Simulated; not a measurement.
A set of 12 reactions (redistribution), with CCSD(T)/CBS values in kJ/mol:

| reaction | ΔE |
| --- | --- |
| `[CH3][Ge]([NH2])([F])[F]` + `CO[SiH](C)Cl` → `[CH3][Ge]([NH2])([F])[Cl]` + `CO[SiH](C)F` | -50.2 |
| `C=[CH][SnH2][Br]` + `Cl[SiH2]Br` → `[Cl][SnH2][Br]` + `C=C[SiH2]Br` | -9.9 |
| `Cl[SiH](Cl)[GeH3]` + `C[SiH2]SSC` → `C[SiH2]S[SiH](Cl)Cl` + `C[S][GeH3]` | -122.6 |
| `N[Si](O)([AlH2])[SiH3]` + `NBF` → `F[BH][AlH2]` + `N[Si](N)(O)[SiH3]` | 95.2 |
| `CS[SiH](N)Cl` + `BSC(=C)[SiH3]` → `CS[SiH](N)[SiH3]` + `BSC(=C)Cl` | 183.1 |
| `C[O][InH][O]C` + `[AlH2][SiH2]S` → `C[O][InH2]` + `C[O][AlH][SiH2]S` | -114.4 |
| `C[SiH](F)N[SiH3]` + `CC[SiH3]` → `F[SiH2]N[SiH3]` + `CC(C)[SiH3]` | 53.0 |
| `[CH3][GeH]([OH])[BH]O` + `BN[SiH3]` → `[BH2][GeH]([CH3])[OH]` + `OBN[SiH3]` | 16.7 |
| `[CH3][InH][Br]` + `CC1OB1N` → `[CH3][In]([NH2])[Br]` + `CC1BO1` | 78.0 |
| `CN([SiH2]F)[SiH2]F` + `F[SiH]` → `CN([SiH3])[SiH2]F` + `F[Si]F` | -60.6 |
| `[OH][Zr]([F])([SH])[Cl]` + `O=C=NB(F)F` → `O=C=[N][Zr]([OH])([F])[Cl]` + `FB(F)S` | -4.5 |
| `C=[CH][SnH2][Br]` + BH₃ → `[Br][SnH3]` + `BC=C` | -35.4 |

Calculated with an electronic-structure code (gas phase, PBE0-D4/def2-TZVP geometries, no zero-point term in ΔE). CCSD(T)/CBS is the MP2 limit (def2-TZVPP, def2-QZVPP) plus CCSD(T) − MP2 in def2-TZVPP, frozen cores. This one scheme is used for every species. Functionals use def2-TZVPP. B3LYP here is the variant with VWN-RPA as its local correlation; programs differ in this. Elements past krypton have def2 core potentials. For Br, Ge, In, Sn, Zr outer-core shells are correlated without core-valence functions, which leaves a few kJ/mol of doubt a bond. Scalar relativity is left out up to krypton. Each species was taken in one conformer, which may not be the lowest.

**Question.** Give the mean, mean absolute and largest difference (level minus CCSD(T)/CBS, kJ/mol) for: r2SCAN-D4, PBE0-D4, B3LYP-D4, B2PLYP, PBE, r2SCAN, HF/def2-TZVPP, CCSD/def2-TZVPP, CCSD(T)/def2-TZVPP, HF/def2-QZVPP, MP2/def2-QZVPP, SCS-MP2/def2-QZVPP, HF/CBS(def2), MP2/CBS(def2). (Best estimate.)

**Answer.** The calculation gave: 
```json
{"level": "r2SCAN-D4", "mean": "-0.7", "mean absolute": "6.8", "largest": "15.6"}
{"level": "PBE0-D4", "mean": "0.1", "mean absolute": "8.0", "largest": "19.5"}
{"level": "B3LYP-D4", "mean": "-0.5", "mean absolute": "6.5", "largest": "15.5"}
{"level": "B2PLYP", "mean": "-0.7", "mean absolute": "4.3", "largest": "-11.0"}
{"level": "PBE", "mean": "0.1", "mean absolute": "11.1", "largest": "-28.6"}
{"level": "r2SCAN", "mean": "-0.7", "mean absolute": "7.0", "largest": "-15.9"}
{"level": "HF/def2-TZVPP", "mean": "-2.1", "mean absolute": "10.0", "largest": "21.6"}
{"level": "CCSD/def2-TZVPP", "mean": "-0.7", "mean absolute": "2.9", "largest": "9.5"}
{"level": "CCSD(T)/def2-TZVPP", "mean": "-0.5", "mean absolute": "2.4", "largest": "6.2"}
{"level": "HF/def2-QZVPP", "mean": "-2.3", "mean absolute": "10.1", "largest": "20.6"}
{"level": "MP2/def2-QZVPP", "mean": "-0.1", "mean absolute": "3.3", "largest": "-11.0"}
{"level": "SCS-MP2/def2-QZVPP", "mean": "-0.6", "mean absolute": "2.2", "largest": "-7.3"}
{"level": "HF/CBS(def2)", "mean": "-2.3", "mean absolute": "10.1", "largest": "20.5"}
{"level": "MP2/CBS(def2)", "mean": "0.1", "mean absolute": "3.3", "largest": "-9.8"}
```

The largest T1 diagnostic in the set is 0.017, for `O=C=[N][Zr]([OH])([F])[Cl]` (customary mark 0.02).

CCSD(T)/CBS is a level of theory with its own doubt, and the functionals carry their triple-zeta basis error, so these figures describe this set and don't rank the functionals.

Wall-clock times of runs on species here (3 to 14 atoms): PBE0-D4/def2-TZVPP single point (47 runs), 0.4 to 11 s each on 2 to 4 threads, plus one NVIDIA H100 GPU for 5 of the runs; r2SCAN-D4/def2-TZVPP single point (47 runs), 0.8 to 14 s each on 2 to 4 threads, plus one NVIDIA H100 GPU for 5 of the runs; CCSD(T)/def2-QZVPP single point (6 runs), 3.7 s to 2.8 min each on 2 threads, plus one NVIDIA H100 GPU for 2 of the runs; MP2/def2-QZVPP single point (41 runs), 3.1 to 45 s each on 2 to 4 threads, plus one NVIDIA H100 GPU for 7 of the runs; CCSD(T)/def2-TZVPP single point (46 runs), 0.75 s to 7.9 min each on 2 to 4 threads, plus one NVIDIA H100 GPU for 8 of the runs; PBE0-D4/def2-TZVP vibrational analysis (35 runs), 3.5 s to 5 min each on 2 to 4 threads, plus one NVIDIA H100 GPU for 3 of the runs. They ran on various AMD EPYC, Arm Neoverse and Intel Xeon processors (where recorded). Some hosts and some GPUs were shared, and the program was a development build.
